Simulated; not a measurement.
A nudged elastic band was laid between two geometries of C2H7B + H4Si (15 atoms, charge 0, multiplicity 1).

The calculation used RKS B3LYP/def2-SVP.

| Property | Result |
| --- | --- |
| movable images | 7 |
| climbing image | from the first iteration |
| spring | 5.0 eV/Å² |
| optimiser | fire |
| start path | through a guess of the saddle point |
| force threshold | 0.05 eV/Å |
| iteration limit | 60 |
| end points | relaxed |

Initial state:

```xyz
15
Properties=species:S:1:pos:R:3
B 0.930 -0.295 1.119
C 0.823 -1.452 0.077
C 1.101 -1.152 -1.399
H 0.455 -0.422 2.224
H 1.607 0.684 0.898
H -0.964 0.933 0.456
Si -1.994 2.007 0.352
H 1.622 -2.124 0.482
H -0.098 -2.047 0.207
H 0.303 -0.526 -1.831
H 1.162 -2.069 -2.008
H 2.048 -0.601 -1.526
H -2.632 1.935 -0.993
H -1.340 3.332 0.532
H -3.022 1.798 1.410
```

Final state:

```xyz
15
Properties=species:S:1:pos:R:3
B 0.239 1.062 1.384
C 0.441 -1.530 -0.141
C 0.893 -1.318 -1.583
H 0.224 0.442 2.419
H 1.312 1.273 0.877
H -0.128 -0.650 0.232
Si -1.437 1.940 0.671
H 1.289 -1.692 0.541
H -0.243 -2.387 -0.039
H 0.038 -1.148 -2.256
H 1.440 -2.198 -1.959
H 1.564 -0.448 -1.672
H -1.413 2.167 -0.807
H -1.524 3.288 1.328
H -2.694 1.200 1.005
```

Question: What changes between the two ends?

Answer: Bonds broken: B1–C2, H6–Si7. Bonds formed: B1–Si7, C2–H6. C2H7B + H4Si becomes BH5Si + C2H6.

Question: What energy profile does the band end with?

Answer: The run converged. The highest image is number 4 of 0 to 8, 86.4 kJ/mol above the first end and 64.3 kJ/mol above the last; the last end lies 22.1 kJ/mol above the first. The order of the stationary point at the top wasn't checked. The orbitals stay closed-shell, which can raise the energy where a bond breaks towards radicals; this wasn't checked here.

```json
{"image": "0", "path coordinate (Å)": "0.00", "energy (kJ/mol)": "0.0", "B1–C2 (Å)": "1.56", "H6–Si7 (Å)": "1.49", "B1–Si7 (Å)": "3.80"}
{"image": "1", "path coordinate (Å)": "0.71", "energy (kJ/mol)": "1.0", "B1–C2 (Å)": "1.57", "H6–Si7 (Å)": "1.50", "B1–Si7 (Å)": "3.40"}
{"image": "2", "path coordinate (Å)": "1.41", "energy (kJ/mol)": "5.3", "B1–C2 (Å)": "1.58", "H6–Si7 (Å)": "1.50", "B1–Si7 (Å)": "3.00"}
{"image": "3", "path coordinate (Å)": "2.13", "energy (kJ/mol)": "19.5", "B1–C2 (Å)": "1.61", "H6–Si7 (Å)": "1.54", "B1–Si7 (Å)": "2.51"}
{"image": "4", "path coordinate (Å)": "2.85", "energy (kJ/mol)": "86.4", "B1–C2 (Å)": "1.82", "H6–Si7 (Å)": "1.95", "B1–Si7 (Å)": "2.12"}
{"image": "5", "path coordinate (Å)": "3.48", "energy (kJ/mol)": "41.9", "B1–C2 (Å)": "2.24", "H6–Si7 (Å)": "2.37", "B1–Si7 (Å)": "2.03"}
{"image": "6", "path coordinate (Å)": "4.12", "energy (kJ/mol)": "26.7", "B1–C2 (Å)": "2.61", "H6–Si7 (Å)": "2.60", "B1–Si7 (Å)": "2.03"}
{"image": "7", "path coordinate (Å)": "4.76", "energy (kJ/mol)": "23.1", "B1–C2 (Å)": "2.78", "H6–Si7 (Å)": "2.74", "B1–Si7 (Å)": "2.02"}
{"image": "8", "path coordinate (Å)": "5.41", "energy (kJ/mol)": "22.1", "B1–C2 (Å)": "3.01", "H6–Si7 (Å)": "2.94", "B1–Si7 (Å)": "2.02"}
```

Question: What is the geometry of the highest image?

Answer: 
```xyz
15
Properties=species:S:1:pos:R:3
B 0.284 0.296 1.058
C 0.508 -1.209 0.054
C 0.871 -0.985 -1.412
H 0.055 -0.052 2.190
H 1.244 0.967 0.775
H -0.467 -0.128 0.168
Si -1.319 1.586 0.531
H 1.362 -1.579 0.636
H -0.298 -1.953 0.166
H 0.024 -0.573 -1.986
H 1.170 -1.926 -1.900
H 1.705 -0.272 -1.506
H -1.809 1.479 -0.883
H -0.819 2.980 0.704
H -2.510 1.371 1.405
```

The band took 55 iterations and of the order of 18 core-minutes.

The run took 9.2 min on 2 threads of Intel(R) Xeon(R) 6975P-C (Granite Rapids) (shared host), peak memory 0.29 GiB.
